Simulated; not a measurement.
Results of a calculation; reference values are marked as such.
All-electron atom: neutral moscovium in [Rn] 5f14 6d9 7s2 7p3 7d1 (a chosen configuration; the ground configuration is not known). Level of theory: Dirac Kohn-Sham, PBE, spin-unpolarised, spherical densities, point nucleus; open shells are shared between the two j in proportion to 2j + 1 (a radial shooting solver on a logarithmic mesh with Libxc functionals). Some entries of the table are withheld. Estimate them.

orbital,occ.,eigenvalue (hartree),<1/r> (bohr^-1),r(max) (bohr)
1s1/2,2,-7651.584,209.4,0.004770
2s1/2,2,-1577.508,56.59,0.03245
2p1/2,2,-1527.388,56.01,0.02079
2p3/2,4,-1058.478,29.68,0.03350
3s1/2,2,-425.2527,19.40,0.09428
3p1/2,2,-403.5010,19.15,0.08580
3p3/2,4,-289.4286,12.14,0.1103
3d3/2,4,-260.1161,12.04,0.08317
3d5/2,6,-241.5451,11.09,0.08900
4s1/2,2,-123.4631,8.134,0.2094
4p1/2,2,-113.2814,7.963,0.2043
4p3/2,4,-80.48261,5.595,0.2489
4d3/2,4,-66.13622,(1),0.2349
4d5/2,6,-61.06444,(2),0.2460
4f5/2,6,-42.27762,4.879,0.2003
4f7/2,8,-40.77238,4.754,0.2049
5s1/2,2,-33.27358,3.734,0.4162
5p1/2,2,-28.77741,3.597,0.4204
5p3/2,4,-19.20685,2.685,0.5032
5d3/2,4,-13.09398,2.486,0.5177
5d5/2,6,-11.78174,2.346,0.5401
6s1/2,2,-6.81578,1.678,0.8150
6p1/2,2,-5.15868,1.556,0.8537
5f5/2,6,-4.50677,1.997,0.5729
5f7/2,8,-4.21538,1.945,0.5848
6p3/2,4,-3.01197,1.170,1.043
6d3/2,3.6,-1.15840,0.9340,1.211
6d5/2,5.4,-0.96926,0.8703,1.279
7s1/2,2,-0.89614,0.6624,1.773
7p1/2,1,-0.50078,(3),(4)
7p3/2,2,-0.25178,(5),(6)
7d3/2,0.4,-0.02681,0.1623,5.798
7d5/2,0.6,-0.02394,0.1484,6.817

Answer. 
(1) 4d3/2 <1/r> (bohr^-1): 5.427
(2) 4d5/2 <1/r> (bohr^-1): 5.089
(3) 7p1/2 <1/r> (bohr^-1): 0.5551
(4) 7p1/2 r(max) (bohr): 2.014
(5) 7p3/2 <1/r> (bohr^-1): 0.3981
(6) 7p3/2 r(max) (bohr): 2.659

Time and hardware: the run behind this needed 0.38 s of wall time on one thread (processor not recorded).
